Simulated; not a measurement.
Geometry (Å), basis 6-31G:
```xyz
2

Ti     0.00000     0.00000    -0.07659
H      0.00000     0.00000     1.68489
```

Output of a run of the program:

```
Functional definition: HF
integrals: 0.01 GiB planned
648 factors; integrals over basis functions are off by at most 5.6e-8 eV
mean field: 0.08 GiB planned
mean field evaluation 1: about -23097.6861 eV, gradient 9.0e0 eV
mean field evaluation 2: about -23097.7127 eV, gradient 9.0e0 eV
mean field evaluation 4: about -23098.7120 eV, gradient 1.5e0 eV
mean field evaluation 8: about -23098.8533 eV, gradient 1.2e-1 eV
mean field evaluation 16: about -23098.8541 eV, gradient 2.0e-6 eV
mean field evaluation 32: about -23098.7900 eV, gradient 3.2e-2 eV
mean field evaluation 64: about -23099.1317 eV, gradient 1.9e-6 eV
mean field evaluation 96: about -23099.0510 eV, gradient 1.9e-5 eV
mean field evaluation 128: about -23099.1827 eV, gradient 4.4e-1 eV
mean field evaluation 160: about -23099.0510 eV, gradient 1.0e-1 eV
mean field evaluation 192: about -23099.3533 eV, gradient 4.0e-1 eV
mean field evaluation 224: about -23099.3580 eV, gradient 1.2e-1 eV
mean field evaluation 256: about -23099.2949 eV, gradient 1.7e-6 eV
mean field evaluation 288: about -23099.3586 eV, gradient 4.6e-6 eV
mean field -23099.35859121 eV, -848.8857709194 hartree, gradient 4.6e-6 eV, S^2 3.753506; 24 other end points of the search recorded, 0 dependent functions left out
determinant -23099.29486064 eV, -848.8834288640 hartree, with singles and doubles -23100.11350794 eV, -848.9135135976 hartree
determinant -23098.85410547 eV, -848.8672314105 hartree, with singles and doubles -23099.86874164 eV, -848.9045186020 hartree
determinant -23098.54760244 eV, -848.8559676319 hartree, with singles and doubles -23099.59564193 eV, -848.8944823726 hartree
determinant -23099.29486064 eV, -848.8834288640 hartree, with singles and doubles -23100.19410699 eV, -848.9164755581 hartree
determinant -23098.85410547 eV, -848.8672314105 hartree, with singles and doubles -23100.06331593 eV, -848.9116690751 hartree
determinant -23098.54760244 eV, -848.8559676319 hartree, with singles and doubles -23099.95030825 eV, -848.9075161193 hartree
9 core orbitals not correlated
reference -23099.28398962 eV, -848.8830293613 hartree; 4, 1 occupied and 18, 21 virtual orbitals, 648 factors
configuration interaction: 0.06 GiB planned
state -23100.27727221 eV, -848.9195318232 hartree
Total energy: -23100.27727221 eV, -848.9195318232 hartree
```

Problem. Write an input that produces this run.

Solution. Several could match; the one computed here: 
Input:
```yaml
crystal:
  periodic: [false, false, false]
  atoms:
    - {symbol: Ti, position_ang: [-0.00000000, -0.00000000, -0.07658610]}
    - {symbol: H, position_ang: [0.00000000, 0.00000000, 1.68489420]}
basis:
  gaussian:
    orbitals: 6-31G
magnetization: {spin_polarized: true, initial_magnetization: 3}
correlation: {method: fci, electrons: outside_noble_gas}
```

The spin state was set by rule; other spins were not relaxed.
